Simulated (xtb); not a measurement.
xtb input:

```bash
xtb mol.xyz --gfn 2 --ohess tight --chrg 0 --uhf 1
```
mol.xyz:
```
13

C     -2.20714315     0.05513413    -0.18066919
C     -0.75285676     0.11807908    -0.01587545
C      0.08920082     1.10449088     0.24398816
C      1.50015482     0.75002702     0.29405501
C      1.59944056    -0.56437964    -0.02029330
C      0.20363766    -1.10543243    -0.27775475
H     -2.63376029    -0.65864052     0.52910216
H     -2.47893980    -0.25085483    -1.17320915
H     -2.63813338     1.04854229     0.04388731
H      2.31008220     1.41297988     0.55634017
H      2.50473197    -1.17057517    -0.04260894
H     -0.09006615    -1.88365534     0.47071068
H      0.06032986    -1.45054253    -1.22687800
```

Q: Predict the final energy.

A: -16.26885 Eh (GFN2-xTB).
